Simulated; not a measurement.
Isolated molecules relaxed with PBE0-D4/def2-TZVP; ΔE leaves out vibrations. CBS: MP2 limit from def2 TZ/QZ plus the TZ coupled-cluster correction, frozen cores. Functionals use def2-TZVPP. Each species was taken in one conformer, which may not be the lowest.

`C=C[SiH](O)O[SiH2]O` + `CCO` → `C=C[SiH](C)O` + `OCO[SiH2]O`  (formal exchange of groups at the Si–O bond)

`C=C[SiH](O)O[SiH2]O`:

Cartesian coordinates in Å:
```
C 1.018 2.218 0.042
C 0.085 1.817 -0.818
Si -0.239 0.038 -1.182
O -1.844 -0.224 -0.896
O 0.677 -0.897 -0.204
Si 0.527 -1.684 1.224
O -1.022 -2.148 1.484
H 1.203 3.268 0.249
H 1.639 1.506 0.579
H -0.507 2.574 -1.330
H 0.071 -0.338 -2.584
H -2.249 -0.958 -1.362
H 1.005 -0.768 2.291
H 1.331 -2.923 1.185
H -1.696 -1.483 1.322
```

`CCO`:

Cartesian coordinates in Å:
```
C 0.258 0.386 0.786
C 0.220 -0.247 -0.588
O -0.970 -0.971 -0.826
H 1.211 0.894 0.954
H 0.128 -0.371 1.562
H -0.537 1.130 0.899
H 1.029 -0.973 -0.692
H 0.373 0.519 -1.362
H -1.712 -0.368 -0.733
```

`C=C[SiH](C)O`:

Z-matrix (Å, degrees):
```
Si
C 1 1.862
O 1 1.652 2 110.3
C 1 1.866 2 109.5 3 -123.9
H 1 1.486 2 110.4 3 115.1
C 2 1.331 1 123.2 3 -7.5
H 2 1.090 1 119.0 3 172.0
H 3 0.958 1 117.1 2 -66.5
H 4 1.094 1 110.4 2 -59.8
H 4 1.093 1 111.4 2 59.7
H 4 1.092 1 110.9 2 -179.4
H 6 1.087 2 122.5 1 179.4
H 6 1.087 2 121.4 1 -1.2
```

`OCO[SiH2]O`:

Z-matrix (Å, degrees):
```
C
O 1 1.396
O 1 1.400 2 112.3
H 1 1.095 2 111.0 3 117.7
H 1 1.095 2 107.0 3 -122.6
Si 2 1.652 1 121.0 3 -61.7
H 3 0.962 1 108.1 2 -67.2
O 6 1.638 2 113.5 1 73.7
H 6 1.474 2 106.5 1 -169.6
H 6 1.489 2 106.9 1 -48.3
H 8 0.960 6 115.4 2 -61.2
```

CCSD(T)/CBS gives +34.7 kcal/mol.

Another level gave +29.8 kcal/mol. Which?
A. PBE/def2-TZVPP
B. ωB97X-V/def2-TZVPP
C. PBE0/def2-TZVPP
D. B2PLYP/def2-TZVPP

A. PBE 29.8, B2PLYP 33.9, ωB97X-V 32.8, PBE0 31.6 kcal/mol.

Largest T1 diagnostic among the species: 0.012.

In def2-TZVPP, CCSD(T) changes the Hartree–Fock value by −2.7 kcal/mol (the triples alone add −0.6 kcal/mol) and MP2 changes it by −1.8 kcal/mol. From PBE to PBE0 (25 % exact exchange), in def2-TZVPP and without D4, ΔE moves by +1.8 kcal/mol. The D4 term adds +0.9 kcal/mol with B3LYP and +0.6 kcal/mol with PBE0; it sums over pairs of atoms, weighted by their polarisabilities, and B3LYP, whose exchange is more repulsive, gets the larger term.

B3LYP here is the variant with VWN-RPA as its local correlation; programs differ in this.

CCSD(T)/CBS has its own doubt, a few kJ/mol and more with outer-core shells, so smaller differences from it don't rank the levels.

Wall-clock times of runs on species here (9 to 15 atoms): PBE0-D4/def2-TZVPP single point (4 runs), 2.2 to 6.5 s each on 2 to 4 threads, plus one NVIDIA H100 GPU for one of the runs; wB97X-V/def2-TZVPP single point (4 runs), 5.5 to 14 s each on 2 to 4 threads, plus one NVIDIA H100 GPU for one of the runs; PBE0-D4/def2-TZVP relaxation (4 runs), 14 to 77 s each on 2 to 4 threads, plus one NVIDIA H100 GPU for one of the runs; CCSD(T)/def2-TZVPP single point (4 runs), 18 s to 5.8 min each on 2 to 4 threads, plus one NVIDIA H100 GPU for one of the runs; PBE0-D4/def2-TZVP vibrational analysis (2 runs), 63 s to 5.1 min each on 2 to 4 threads. They ran on AMD EPYC 7R13 or Arm Neoverse V1 (where recorded). Some hosts and some GPUs were shared, and the program was a development build.
